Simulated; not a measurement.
Consider the redistribution: `C=[CH][GeH2][SiH3]` + `[OH][Al]([F])[Cl]` → `[F][Al]([SiH3])[Cl]` + `C=[CH][GeH2][OH]`.

Program: an electronic-structure code. Geometries: PBE0-D4/def2-TZVP. ΔE: electronic, gas phase. CCSD(T)/CBS is the MP2 limit (def2-TZVPP, def2-QZVPP) plus CCSD(T) − MP2 in def2-TZVPP, frozen cores. This one scheme is used for every species. DFT in def2-TZVPP. B3LYP here is the variant with VWN-RPA as its local correlation; programs differ in this. For Ge outer-core shells are correlated without core-valence functions, which leaves a few kJ/mol of doubt a bond. Scalar relativity is left out up to krypton. Each species was taken in one conformer, which may not be the lowest.

| level | ΔE (kJ/mol) | difference from CCSD(T)/CBS |
| --- | --- | --- |
| r2SCAN-D4 | 113.4 | -0.4 |
| PBE0-D4 | 106.6 | -7.2 |
| B3LYP-D4 | 111.3 | -2.5 |
| ωB97X-V | 104.7 | -9.1 |
| PBE | 101.6 | -12.2 |
| r2SCAN | 112.9 | -0.9 |
| B3LYP | 108.9 | -4.9 |
| HF/def2-TZVPP | 105.9 | -7.9 |
| MP2/def2-TZVPP | 117.5 | 3.7 |
| SCS-MP2/def2-TZVPP | 112.6 | -1.2 |
| CCSD(T)/def2-TZVPP | 110.3 | -3.5 |
| HF/def2-QZVPP | 106.4 | -7.4 |
| MP2/def2-QZVPP | 119.7 | 5.9 |
| HF/CBS(def2) | 106.5 | -7.3 |
| MP2/CBS(def2) | 121.0 | 7.2 |
| CCSD/CBS(def2) | 114.6 | 0.8 |
| CCSD(T)/CBS | 113.8 | 0 |

Largest T1 diagnostic among the species: 0.012.

In def2-TZVPP, CCSD(T) changes the Hartree–Fock value by +4.3 kJ/mol (the triples alone add −0.8 kJ/mol) and MP2 changes it by +11.5 kJ/mol. From PBE to PBE0 (25 % exact exchange), in def2-TZVPP and without D4, ΔE moves by +3.6 kJ/mol.

CCSD(T)/CBS has its own doubt, a few kJ/mol and more with outer-core shells, so smaller differences from it don't rank the levels.

Wall-clock times of runs on species here (5 to 12 atoms): PBE0-D4/def2-TZVPP single point (4 runs), 1.6 to 4.5 s each on 2 to 4 threads; CCSD(T)/def2-TZVPP single point (4 runs), 1.7 s to 2.1 min each on 2 to 4 threads, plus one NVIDIA H100 GPU for one of the runs. They ran on various AMD EPYC, Arm Neoverse and Intel Xeon processors (where recorded). Some hosts and some GPUs were shared, so the times are rough. The program was a development build.
